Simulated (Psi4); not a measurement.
F$_{4}$MoO (SMILES [O]=[Mo]([F])([F])([F])[F]), singlet, at a GFN2-xTB geometry (a trigonal bipyramid with O axial, not the square pyramid with O at the apex that the free molecule takes, so the dipole moment is that of the wrong shape) (core potentials on Mo).

Here is a job for Psi4.
```
memory 2 GB

molecule {
0 1
Mo    0.06147091   -0.03387881    0.05793728
O     1.14984763   -0.63372208    1.08374922
F    -1.12609422    0.62063073   -1.06136126
F     0.00314904    1.59071839    0.78506936
F     1.03705102   -0.28749738   -1.41017703
F    -1.22305687   -1.20244210    0.45276230
}

set {
  basis def2-tzvp
}

energy('blyp')
print_variables()
```

Task: Estimate the nuclear repulsion energy that BLYP/def2-TZVP in Psi4 returns for this input.

Result: 339.8037 Eh

Task: What number of basis functions does BLYP/def2-TZVP give?

Result: 195

Task: What is the computed dipole moment (BLYP/def2-TZVP)?

Result: 0.46 D
